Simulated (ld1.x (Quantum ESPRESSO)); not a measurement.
Results of a calculation; reference values are marked as such.
## Pseudopotentials across the periodic table

Generated with ld1.x 7.5 (TM, RRKJ, ultrasoft, PAW), atompaw 4.2 or ONCVPSP 4.0.1. The cutoff is in Ry: for ld1.x and atompaw files where the sum of valence levels is converged to 10 mRy in a Bessel basis, for ONCV files where the hardest occupied wave has 1 mHa per electron of residual kinetic energy. The error is the largest all-electron minus pseudo excitation energy over each file’s own test configurations (ionisations up to +4, promotions, holes and added fractions of an electron), all of which were solved. The labels leave out finer settings (local radius, basis sizes, second energies), which also bear on the numbers. Spin-polarised tests are not counted. The rows are a selection from randomly drawn settings: files with unsolved tests, undetermined cutoffs or missed reference levels are left out.

A true bound ghost makes a file unfit for plane-wave use even where its test errors are small: the radial tests pick states by their node count and pass the ghost by.

```tsv
element	potential	cutoff (Ry)	largest error (meV)	bound ghosts
C	TM, PBE, scalar-relativistic, rc 1.20/1.40/1.30 (spd), local s, core correction yes, reference 2s2 2p2	50	+240	none
Zr	TM semilocal, PBEsol, scalar-relativistic, rc 2.85/1.50/2.20 (spd), local d, core correction yes, reference 4p6 4d2 5s0 5p0	45	-115	none
Rh	TM, PBE, scalar-relativistic, rc 2.15/2.50/1.60 (spd), local smoothed, core correction yes, reference 4d6 5s0 5p0	55	-334	s, p
Ta	ultrasoft, PBEsol, scalar-relativistic, rc 3.10/4.00/1.80 (spd), local smoothed, core correction yes, reference 5d3 6s2 6p0	30	-188	none
W	TM, BP86, scalar-relativistic, rc 1.90/2.75/1.60 (spd), local smoothed, core correction no, reference 5d4 6s2 6p0	30	+257	none
Re	TM, Wu–Cohen, scalar-relativistic, rc 1.90/2.05/1.90 (spd), local s, core correction yes, reference 5p6 5d5 6s2 6p0	35	-497	none
Au	TM, PBE, scalar-relativistic, rc 2.25/1.20/2.15/2.00 (spdf), local s, core correction yes, reference 5p6 5d9 6s0 6p0	140	-584	none
Np	TM semilocal, PBE, scalar-relativistic, rc 3.70/4.05/2.70/1.40 (spdf), local p, core correction yes, reference 5f4 6d1 7s2 7p0	110	-489	none
```

Question: Fill in the row for In: TM, PBE, scalar-relativistic, rc 1.80/2.60/1.70 (spd), local s, core correction no, reference 4d10 5s2 5p0.

Answer: cutoff 70 Ry, largest error -240 meV, bound ghosts: none.

Run times: 9 timed runs behind this needed 0.63 to 2.7 s of wall time each (median 1.7 s), on one thread (processor not recorded).
